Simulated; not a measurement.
C5H5F2NbO⁺, that is NbCpOF2 with one electron fewer. The state is a doublet with charge 1. Geometry PBE0-D4/def2-SVP; atoms count from 1.

```tsv
atom	x (Å)	y (Å)	z (Å)
Nb1	0.302	1.151	0.823
C2	-0.190	0.151	-1.407
C3	-1.300	-0.154	-0.543
C4	-0.855	-1.084	0.400
C5	0.576	-1.305	0.182
C6	0.981	-0.504	-0.890
H7	-0.227	0.794	-2.291
H8	-2.318	0.221	-0.656
H9	-1.452	-1.567	1.177
H10	1.204	-1.976	0.773
H11	1.986	-0.441	-1.309
O12	0.408	0.336	2.314
F13	-1.037	2.415	0.941
F14	1.923	1.963	0.485
```

In the def2 sets Nb takes a core potential; there is no spin–orbit coupling.

(1) Estimate the Mulliken populations from the PBE0/def2-TZVP orbitals of the program.

(2) Where does the spin sit?

(3) And the Mayer bond orders between heavy atoms (over 0.3)?

Answers

(1) 
```
atom  charge (e)  spin (α − β)  d electrons
 Nb1        1.49         -0.13         2.73
  C2       -0.06          0.48            –
  C3       -0.16         -0.09            –
  C4       -0.04          0.27            –
  C5       -0.04          0.27            –
  C6       -0.16         -0.09            –
  H7        0.23         -0.02            –
  H8        0.22          0.00            –
  H9        0.22         -0.01            –
 H10        0.22         -0.01            –
 H11        0.22          0.00            –
 O12       -0.38          0.33            –
 F13       -0.38          0.00            –
 F14       -0.38          0.00            –
```
Mulliken values depend strongly on the basis.

(2) Summed by element: Nb -0.13, C 0.83, H -0.04, O 0.33, F 0.00, of 1 unpaired in all. Largest on single atoms: C2 0.48, O12 0.33, C5 0.27.

(3) Nb1–C3 0.32 (2.48 Å); Nb1–C6 0.32 (2.48 Å); Nb1–O12 1.94 (1.70 Å); Nb1–F13 0.97 (1.84 Å); Nb1–F14 0.97 (1.84 Å); C2–C3 1.13 (1.44 Å); C2–C6 1.13 (1.44 Å); C3–C4 1.36 (1.40 Å); C4–C5 1.05 (1.46 Å); C5–C6 1.36 (1.40 Å).
